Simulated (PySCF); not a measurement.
**Which determinant of At₂⁺ lies lowest?**

Unrestricted PBE0; PySCF, scalar-relativistic core potentials, basis sets At def2-SVP with ECP60. Outer shells of the fragments: At+ 5d10 6s2 6p4; At 5d10 6s2 6p5.

Followed along the bond (rough minima from three points):

| 2Ms+1 | unpaired | ⟨S²⟩ at the start | R at minimum (Å) | Te (eV) |
| --- | --- | --- | --- | --- |
| 2 | π ↑ | 0.75 | 2.80 | 0.00 |
| 4 | σ ↑, π ↑↑ | 3.76 | none in the scan | ≤ 0.96 |
| 2 | σ ↑, π ↑↓ | 1.76 | none in the scan | ≤ 1.38 |

Solutions found at the starting distance of 2.950 Å, counted from the lowest of them; the search is not exhaustive and high or unbound solutions are not listed, so other states can lie among these:

```tsv
2Ms+1	unpaired	term	E (eV)	⟨S²⟩	⟨Lz²⟩
2	π ↑	²Π	0.00	0.75	1.00
4	σ ↑, π ↑↑	⁴Σ⁻	0.85	3.76	0.00
2	σ ↑, π ↑↓	mixed	1.28	1.76	2.01
2	σ ↓, π ↑↑	mixed	1.28	1.76	0.00
4	σ ↑, π ↑↑	mixed	1.73	3.75	2.01
2	σ ↑	mixed	1.93	0.75	2.00
```

A term symbol is given only where ⟨S²⟩ and ⟨Lz²⟩ are close to those of a pure state; real π, δ and φ orbitals otherwise mix terms, and g/u labels are left off.

Spin–orbit coupling is left out, which matters for elements this heavy, above all for dissociation energies. Counting both spins, an empty level lies below a filled one in some of these solutions, because spin and occupation are held.

Time and hardware: the PySCF run behind this (2 atoms in its input) took 9.8 s of wall time on one thread of Arm Neoverse V1. The host was shared with other jobs, which can slow a run.
